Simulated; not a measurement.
Isolated molecules relaxed with PBE0-D4/def2-TZVP; ΔE leaves out vibrations. CCSD(T)/CBS is the MP2 limit (def2-TZVPP, def2-QZVPP) plus CCSD(T) − MP2 in def2-TZVPP, frozen cores. DFT in def2-TZVPP. B3LYP here is the variant with VWN-RPA as its local correlation; programs differ in this. HSE06 is defined as in plane-wave codes. One conformer a species, not always the lowest.

Consider the redistribution: `B[SiH](F)OC` + `CC#C[SiH3]` → `BC#CC` + `CO[SiH](F)[SiH3]`.

| level | ΔE (kJ/mol) | difference from CCSD(T)/CBS |
| --- | --- | --- |
| LDA (SPW92) | -65.8 | -25.9 |
| PBE-D4 | -60.8 | -20.9 |
| revPBE-D4 | -58.0 | -18.1 |
| BLYP-D4 | -55.5 | -15.6 |
| r2SCAN-D4 | -54.3 | -14.4 |
| B97M-V | -54.6 | -14.7 |
| PBE0-D4 | -53.9 | -14.0 |
| B3LYP-D4 | -51.0 | -11.1 |
| r2SCANh-D4 | -52.6 | -12.7 |
| r2SCAN0-D4 | -50.1 | -10.2 |
| HSE06-D4 | -54.3 | -14.4 |
| BHLYP-D4 | -44.4 | -4.5 |
| CAM-B3LYP-D4 | -46.0 | -6.1 |
| ωB97X-V | -42.6 | -2.7 |
| ωB97M-V | -43.2 | -3.3 |
| B2PLYP | -44.7 | -4.8 |
| PBE-QIDH | -44.3 | -4.4 |
| BLYP | -54.7 | -14.8 |
| r2SCAN | -54.2 | -14.3 |
| PBE0 | -53.4 | -13.5 |
| B3LYP | -50.1 | -10.2 |
| r2SCANh | -52.4 | -12.5 |
| r2SCAN0 | -49.9 | -10.0 |
| HSE06 | -53.7 | -13.8 |
| BHLYP | -43.0 | -3.1 |
| CAM-B3LYP | -45.3 | -5.4 |
| LC-ωPBE | -42.3 | -2.4 |
| HF/def2-SVP | -33.5 | 6.4 |
| MP2/def2-SVP | -41.2 | -1.3 |
| CCSD/def2-SVP | -39.9 | 0.0 |
| CCSD(T)/def2-SVP | -42.4 | -2.5 |
| HF/def2-TZVPP | -32.2 | 7.7 |
| MP2/def2-TZVPP | -37.0 | 2.9 |
| SCS-MP2/def2-TZVPP | -33.5 | 6.4 |
| CCSD/def2-TZVPP | -36.8 | 3.1 |
| HF/def2-QZVPP | -32.1 | 7.8 |
| MP2/def2-QZVPP | -37.4 | 2.5 |
| SCS-MP2/def2-QZVPP | -33.9 | 6.0 |
| HF/CBS(def2) | -32.1 | 7.8 |
| MP2/CBS(def2) | -37.7 | 2.2 |
| CCSD(T)/CBS | -39.9 | 0 |

Largest T1 diagnostic among the species: 0.013.

In def2-TZVPP, CCSD(T) changes the Hartree–Fock value by −7.0 kJ/mol (the triples alone add −2.4 kJ/mol) and MP2 changes it by −4.8 kJ/mol. Leaving LDA and LC-ωPBE aside and taking each functional with its dispersion term where it has one, the values spread over 18.1 kJ/mol, from PBE-D4 to ωB97X-V. LDA lies −5.7 kJ/mol from PBE without D4. From r2SCAN to r2SCAN0 (25 % exact exchange), in def2-TZVPP and without D4, ΔE moves by +4.2 kJ/mol.

CCSD(T)/CBS has its own doubt, a few kJ/mol and more with outer-core shells, so smaller differences from it don't rank the levels.

Wall times of runs on species here (9 to 12 atoms): revPBE-D4/def2-TZVPP single point (4 runs), 0.8 to 2.5 s each; PBE0-D4/def2-TZVPP single point (4 runs), 0.9 to 3.5 s each; CCSD(T)/def2-SVP single point (4 runs), 1.2 to 6.5 s each; r2SCANh-D4/def2-TZVPP single point (4 runs), 1.4 to 6.5 s each; wB97M-V/def2-TZVPP single point (4 runs), 3 to 14 s each; PBE0-D4/def2-TZVP vibrational analysis (4 runs), 38 s to 2.8 min each. They ran on 2 to 4 threads of AMD EPYC 9R45 or Arm Neoverse V1 (where recorded). Some hosts were shared, and the program was a development build.
